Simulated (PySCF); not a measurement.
# Ds⁷⁴⁺: ionisation energy

Ds⁷⁴⁺ [Kr] (1S) → Ds⁷⁵⁺ [Ar] 3d10 4s2 4p5 (2P), as a difference of total energies. All numbers are calculated (PySCF 2.14, the spin-free X2C one-electron Hamiltonian (Gaussian nucleus), in an uncontracted even-tempered set (17 s from 14 bohr⁻², ratio 2.5; 14 p from 19 bohr⁻², ratio 2.5; 7 d from 33 bohr⁻², ratio 2.5; 4 f from 89 bohr⁻², ratio 2.7; 4 g from 130 bohr⁻², ratio 2.7)). Correlated levels: outer shells: [Ne] frozen; virtual orbitals above 40 to 60 times the deepest correlated orbital energy dropped. The calculations carry no spin-orbit coupling.

```tsv
method	ionisation energy (eV)
UHF	6217.7
LDA	6219.2
PBE	6218.5
PBE0	6218.8
r2SCAN	6219.8
PW91	6219.3
BHandHLYP	6219.0
MP2 (outer shells)	6219.6
SCS-MP2 (outer shells)	6219.3
```

A first-order spin-orbit estimate (lowest level to lowest level, LS coupling) adds -229.1 eV.

Breit and QED terms and the two-electron picture change are absent.

For comparison: 5990 ± 90 eV (theoretical estimate listed by NIST; NIST Atomic Spectra Database, ionization energies).
